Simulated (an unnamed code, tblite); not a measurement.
Spin states of fac-[Mn(NCS)3(NH3)3]- (C3H9MnN6S3⁻), formally d⁵, each relaxed with PBE-D4/def2-SVP in the unnamed code. Electronic energies in the gas phase.

The xTB rows come from tblite. LC-ωPBE has ω = 0.4 bohr⁻¹. Correlated methods freeze 29 core orbitals; core or outer-core shells of Mn are correlated, in sets that lack core-valence functions. Single mean-field runs in def2-TZVP are fitted with def2-universal-jkfit. In the quartet geometry the species has come apart into loosely held pieces. The name describes the doublet; other states may take another shape.

Doublet geometry:

Cartesian coordinates in Å:
```
Mn 0.164 0.027 0.176
N -0.351 1.049 1.711
C -1.006 1.713 2.470
S -1.911 2.616 3.491
N 0.524 -1.052 -1.589
H -0.182 -1.181 -2.327
H 0.823 -1.989 -1.274
H 1.352 -0.610 -2.021
N 0.831 -1.555 1.025
C 1.014 -2.707 1.314
S 1.251 -4.281 1.695
N -0.692 1.628 -0.879
H -1.381 1.503 -1.634
H 0.107 2.154 -1.268
H -1.121 2.234 -0.161
N 1.811 0.893 -0.275
C 2.674 1.447 -0.903
S 3.838 2.201 -1.772
N -1.703 -0.890 0.459
H -1.486 -1.818 0.857
H -2.386 -1.029 -0.300
H -2.170 -0.352 1.207
```

Quartet geometry:

```xyz
22

Mn    0.3390    0.6914   -0.4298
N     1.7579    0.3088    0.7974
C     2.3798   -0.2214    1.6735
S     3.1628   -1.0015    2.8823
N    -1.6282    0.9169   -1.1526
H    -2.3751    0.7044   -0.4790
H    -1.8016    0.3498   -2.0078
H    -1.7331    1.9127   -1.3991
N     0.9962    0.5039   -2.5184
C     0.2398   -0.1375   -3.1940
S    -0.9217   -1.0252   -3.9469
N    -0.1628   -2.0082    2.4016
H    -0.5696   -2.7396    3.0012
H    -0.5009   -1.1147    2.7892
H     0.8548   -1.9903    2.6217
N     0.2195    2.5573   -0.0445
C    -0.1000    3.6883    0.2045
S    -0.5315    5.2211    0.5473
N     0.0804   -1.3725   -0.4404
H    -0.5556   -1.7449   -1.1641
H    -0.1641   -1.7480    0.5129
H     1.0138   -1.7509   -0.6548
```

Run but left out: HF/def2-TZVP, MP2/def2-TZVP (doublet: ⟨S²⟩ 1.19, where a pure state has 0.75).

Only these spin states were relaxed. A sextet, which d5 allows, wasn't run and may lie lower. The quartet has fallen apart into loose fragments. The quartet has other bonds than the doublet, so the gap mixes isomer and spin.

```csv
level,quartet − doublet (kcal/mol),lowest of these,remarks
GFN1-xTB,16.7,doublet,–
GFN2-xTB,24.0,doublet,–
PBE-D4/def2-TZVP,-6.4,quartet,HOMO above zero (quartet)
r2SCAN-D4/def2-TZVP,-8.3,quartet,HOMO above zero (quartet)
PBE0-D4/def2-TZVP,-15.7,quartet,–
r2SCAN0-D4/def2-TZVP,-16.0,quartet,spin-contaminated (⟨S²⟩ 0.91) (doublet)
LC-ωPBE/def2-TZVP,-14.9,quartet,–
ωB97X-V/def2-TZVP,-14.1,quartet,–
RPA@PBE/def2-TZVP,-12.2,quartet,–
```

| state | donor atoms | mean metal–ligand distance (Å) | range (Å) | Mulliken spin on the metal (PBE0) |
| --- | --- | --- | --- | --- |
| doublet | 6 | 2.007 | 1.91–2.10 | 1.05 |
| quartet | 5 | 2.042 | 1.91–2.20 | 3.06 |

⟨S²⟩ at PBE0-D4/def2-TZVP: doublet 0.79 (pure 0.75), quartet 3.78 (pure 3.75).

Change of the quartet − doublet gap on mixing in exact exchange, in kcal/mol: PBE to PBE0 (25 % exact exchange) -9.4; r2SCAN to r2SCAN0 (25 % exact exchange) -7.7.

The xTB methods have no term that favours high spin, so they put low spin too low.

Time and hardware: 20 timed runs behind this (inputs of 22 atoms), on 1 to 2 threads of AMD EPYC 7R13, plus one NVIDIA H100 GPU for 16 of the runs. Among them: PBE-D4/def2-TZVP single point in the unnamed code (2 runs), 4 to 8 s each on one NVIDIA H100 GPU, with 2 threads; PBE0-D4/def2-TZVP single point in the unnamed code (2 runs), 7 to 12 s each on one NVIDIA H100 GPU, with 2 threads; LC-wPBE/def2-TZVP single point in the unnamed code (2 runs), 6.5 to 14 s each on one NVIDIA H100 GPU, with 2 threads; r2SCAN0-D4/def2-TZVP single point in the unnamed code (2 runs), 9 to 22 s each on one NVIDIA H100 GPU, with 2 threads; PBE-D4/def2-SVP relaxation in the unnamed code (2 runs), 32 s to 3.1 min each on one NVIDIA H100 GPU, with 2 threads. Each time covers all that its run computed. The hosts and some GPUs were shared, so the times are rough. The unnamed code was a development build.
